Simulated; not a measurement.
Molecule: SbF3, charge 0, multiplicity 1. 
Structure (B3LYP-D3(BJ)/def2-TZVP minimum search):
```xyz
4

Sb     0.0026    -0.0033     0.3454
F     -1.3106    -0.9516    -0.6518
F     -0.1814     1.6158    -0.6358
F      1.4774    -0.6456    -0.6697
```
Charge 0, spin multiplicity 1.

Wanted: vertical electron affinity (to the doublet state of charge -1; a negative value means that the extra electron is unbound and the number depends on the basis; each state is the SCF solution reached for its spin), in eV. Frozen core in correlated methods unless marked; unrestricted references for open shells; no spin-orbit coupling. The frozen core is the preceding noble-gas configuration, with the filled d and f shells of earlier blocks. Past Kr the def2 sets carry scalar-relativistic core potentials. Anions need diffuse functions: plain sets have none, and the def2-D sets add few, on some elements no p functions. CBS marks a two-point X^-3 extrapolation of the correlation energy; Hartree-Fock from the larger set.

```tsv
level	program	vertical electron affinity (eV)
HF/def2-SVPD	unnamed code	?
HF/def2-TZVPPD	unnamed code	?
HF/def2-QZVPPD	unnamed code	-0.48
SVWN5/def2-TZVPD	unnamed code	?
PBE/def2-TZVPD	unnamed code	-0.08
r2SCAN/def2-TZVPD	unnamed code	?
B3LYP/def2-TZVPD	unnamed code	-0.01
PBE0/def2-TZVPD	unnamed code	-0.03
BHLYP/def2-TZVPD	unnamed code	-0.08
CAM-B3LYP/def2-TZVPD	unnamed code	0.00
wB97M-V/def2-TZVPD	unnamed code	-0.13
wB97X-V/def2-TZVPD	unnamed code	-0.17
wB97X/def2-TZVPD	unnamed code	-0.22
B2PLYP/def2-TZVPD	unnamed code	-0.16
MP2/def2-SVPD	unnamed code	-0.42
RI-MP2/def2-QZVPPD	unnamed code	?
RI-MP2/CBS(def2-TZVPPD,def2-QZVPPD)	unnamed code	-0.15
SCS-MP2/def2-SVPD	unnamed code	-0.47
CCSD/def2-SVPD	unnamed code	-0.34
CCSD(T)/def2-SVPD	unnamed code	-0.34
```

Question: Complete the blanks.

Answer: 
- HF/def2-SVPD, vertical electron affinity (eV): -0.57
- HF/def2-TZVPPD, vertical electron affinity (eV): -0.52
- SVWN5/def2-TZVPD, vertical electron affinity (eV): 0.06
- r2SCAN/def2-TZVPD, vertical electron affinity (eV): -0.05
- RI-MP2/def2-QZVPPD, vertical electron affinity (eV): -0.19
